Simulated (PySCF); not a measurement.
A PySCF script (with the pyscf-properties extension) for the NMR shieldings of SMILES C(/OC=C)=C/Br, C$_{4}$H$_{5}$BrO, on a GFN2-xTB geometry:

```python
import basis_set_exchange as bse
import numpy as np
from pyscf import gto, dft
from pyscf.prop import nmr

atoms = """
C    -2.336733    0.315939    0.146598
C    -1.079413    0.589721   -0.157367
O    -0.072476   -0.272466    0.144065
C     1.187307    0.057269   -0.187308
C     2.223435   -0.732646    0.073924
Br    2.012979   -2.396130    0.938428
H    -2.600867   -0.600085    0.642595
H    -3.123077    1.003841   -0.096266
H    -0.780625    1.506476   -0.657576
H     1.340704    1.010798   -0.686864
H     3.234190   -0.480045   -0.186191
"""
names = dict.fromkeys(["C", "O", "Br", "H"], "pcSseg-1")
basis = {el: gto.basis.parse(bse.get_basis(n, elements=[el], fmt="nwchem")) for el, n in names.items()}
mol = gto.M(atom=atoms, basis=basis, charge=0, verbose=0)
mf = dft.RKS(mol, xc="PBE0")
mf.grids.level = 2
mf.grids.alignment = dft.numint.BLKSIZE   # the property module wants whole blocks of grid points
mf.conv_tol = 1e-9
mf.kernel()

calc = nmr.RKS(mf)   # GIAO
C = mf.mo_coeff
Co = C[:, mf.mo_occ > 0]
resp = mf.gen_response(singlet=True, hermi=2)
def vind(x):   # induced exchange potential for any number of trial vectors
    d = np.einsum("pi,xij,qj->xpq", C, 2 * x.reshape(-1, C.shape[1], Co.shape[1]), Co, optimize=True)
    return np.einsum("xpq,pi,qj->xij", resp(d - d.transpose(0, 2, 1)), C, Co, optimize=True).ravel()
mo1, _ = nmr.rhf.solve_mo1(calc, with_cphf=vind)
sigma = calc.kernel(mo1)
for i, s in enumerate(sigma):   # ppm
    w = np.linalg.eigvalsh((s + s.T) / 2)
    print("%2d %-2s iso %8.1f  s11 %8.1f  s22 %8.1f  s33 %8.1f" % (i, mol.atom_pure_symbol(i), w.mean(), *w))
```

Task: What are the results?

Result: 
```
 0 C  iso     87.9  s11    -14.0  s22    111.5  s33    166.3
 1 C  iso     30.2  s11    -70.5  s22     72.1  s33     89.1
 2 O  iso    135.3  s11     56.5  s22     86.0  s33    263.5
 3 C  iso     33.4  s11    -66.1  s22     73.9  s33     92.6
 4 C  iso     81.6  s11      4.8  s22    105.3  s33    134.6
 5 Br iso   2223.5  s11   1667.9  s22   2203.1  s33   2799.6
 6 H  iso     26.6  s11     24.4  s22     24.7  s33     30.8
 7 H  iso     27.1  s11     25.3  s22     26.1  s33     30.1
 8 H  iso     25.1  s11     22.8  s22     24.3  s33     28.1
 9 H  iso     24.8  s11     22.7  s22     23.8  s33     28.0
10 H  iso     26.4  s11     21.1  s22     26.0  s33     32.0
```

These numbers come from an equivalent density-fitted implementation of the same equations, which agrees with the script to about 0.01 ppm for H and up to a few tenths of a ppm for heavy atoms, so last digits may differ.

Relativistic effects, spin–orbit coupling among them, are left out; they matter for Br and for the light atoms bonded to it.

Size and cost of the density-fitted run: 151 basis functions, 17 s wall time on 1 thread of an Arm Neoverse V2, shared host; peak memory 0.83 GiB.
